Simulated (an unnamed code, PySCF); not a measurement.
Gas-phase reaction (SMILES): C[O][Al]([NH2])[O]C + O (H2O) -> C[O][Al]([OH])[O]C + N (NH3); water cleaves one Al-N bond, a model of a ligand-exchange step.

Each molecule is optimised on its own at B3LYP-D3(BJ)/def2-TZVP (unnamed code), one conformer each, not searched for the lowest. Valence correlation only, unless marked. Spin-orbit coupling is left out. No relativistic terms. Basis-set limits of correlation are two-point, X^-3; Hartree-Fock from the larger set. Thermal terms are rigid-rotor harmonic-oscillator values from B3LYP-D3(BJ) frequencies (unnamed code or PySCF) at 298.15 K and 1 atm. 1 Eh = 627.5095 kcal/mol.

| species | E, CCSD(T)/CBS(cc-pV(T+d)Z,cc-pV(Q+d)Z) (unnamed code) (Eh) | E, PBE/def2-TZVPD (unnamed code) (Eh) | H - E (Eh) |
|---|---|---|---|
| C[O][Al]([NH2])[O]C | -528.09527 | -528.43198 | 0.12052 |
| O (H2O) | -76.37426 | -76.38111 | 0.02495 |
| C[O][Al]([OH])[O]C | -547.98510 | -548.32107 | 0.10837 |
| N (NH3) | -56.50369 | -56.51037 | 0.03799 |

Q: Work out ΔE and ΔH at 298.15 K at the first level, then ΔH at the second.

A: 
1. ΔE = [(-547.98510) + (-56.50369)] - [(-528.09527) + (-76.37426)] = -0.01926 Eh = -12.1 kcal/mol at CCSD(T)/CBS(cc-pV(T+d)Z,cc-pV(Q+d)Z).
2. The terms H - E add up to 0.00089 Eh, so ΔH = (-0.01926 + (0.00089))×627.5095 = -11.5 kcal/mol.
3. At PBE/def2-TZVPD the same steps give ΔE = -11.5 and ΔH = -11.0 kcal/mol, a shift of +0.6 from the first level (taken before rounding).
4. These values are not checked against measurement here, since the tables used lack a sound gas-phase enthalpy of formation for at least one species.
